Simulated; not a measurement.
**Ligand exchange: GeH(CH3)(GeH3)F + C2HBF2 → GeH(GeH3)F2 + C3H4BF**

Species: GeH(CH3)(GeH3)F, singlet; C2HBF2 `C#CB(F)F`, singlet; GeH(GeH3)F2, singlet; C3H4BF `C#CB(C)F`, singlet. The partners trade CH3 for F: Ge–CH3 and B–F bonds give way to Ge–F and B–CH3.

Shapes, held fixed at every level: PBE0-D4/def2-TZVP. Programs: an electronic-structure code. Electronic energies: no zero-point or thermal term.

```tsv
level	kind	ΔE (kJ/mol)	less CCSD(T)/def2-TZVPP	core time (sum over the molecules)
PBE-D4/def2-TZVPP	GGA	+58.7	-9.4	19 s
B3LYP-D4/def2-TZVPP	global hybrid	+59.9	-8.2	39 s
PBE0-D4/def2-TZVPP	global hybrid	+62.8	-5.3	27 s
wB97M-V/def2-TZVPP	range-separated hybrid	+61.0	-7.1	84 s
wB97X-V/def2-TZVPP	range-separated hybrid	+57.5	-10.6	59 s
B2PLYP/def2-TZVPP	double hybrid	+61.1	-7.0	45 s
CCSD/def2-TZVPP	coupled cluster or CI	+68.0	-0.1	–
CCSD(T)/def2-TZVPP	coupled cluster or CI	+68.1	0.0	2.3 min
```

The highest level, CCSD(T)/def2-TZVPP, gives ΔE = +68.1 kJ/mol; the levels span +57.5 to +68.1. The column of differences is taken from that level and isn't an error. No measured value is set beside it here. Relativity is left out for Ge. Outer-core shells of Ge are correlated, in sets that cover them unevenly. Core time is wall time times threads, on shared x86 and Arm servers, and rough.

Run times: 31 timed runs behind this (inputs of 6 to 11 atoms) needed 0.9 s to 2.4 min of wall time each (median 6 s), on 2 threads of AMD EPYC 7R13 (where recorded), plus one NVIDIA H100 GPU for 3 of the runs. Some hosts and some GPUs were shared, and the program was a development build.
